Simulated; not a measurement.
Species: Cu I. Configuration: [Ne] 3s2 3p5 3d10 4s1 4d1 (not the ground configuration). All-electron calculation, non-relativistic Kohn-Sham, PW91, spin-unpolarised, spherical densities, point nucleus. Program: a radial shooting solver on a logarithmic mesh with Libxc functionals.

Radial electron density D(r) = 4 pi r^2 rho(r):

```
   r/bohr * D(r) (the largest magnitude, 38.9, reaches the edge; | marks zero)
 0.003239 |  *
 0.004425 |   *
 0.006046 |       *
  0.00826 |            *
  0.01128 |                   *
  0.01554 |                            *
  0.02123 |                                      *
    0.029 |                                              *
  0.03962 |                                                *
  0.05413 |                                            *
  0.07395 |                                      *
    0.101 |                                         *
    0.138 |                                                    *
   0.1886 |                                                      *
   0.2576 |                                       *
   0.3519 |                         *
   0.4808 |                            *
   0.6621 |                              *
   0.9045 |                   *
    1.236 |        *
    1.688 |  *
    2.306 |*
    3.151 |*
    4.304 *
     5.88 *
    8.033 *
    10.97 *
    14.99 *
    20.48 *
    27.98 *
```

D(r) has 4 maxima, at r = 0.0372, 0.169, 0.597, 8.84 bohr, and minima at 0.0801, 0.384, 5.38 bohr, inside which lie 2.12, 10.98, 28.09 electrons.

The calculation behind this needed 0.17 s (wall time) on one thread (processor not recorded).
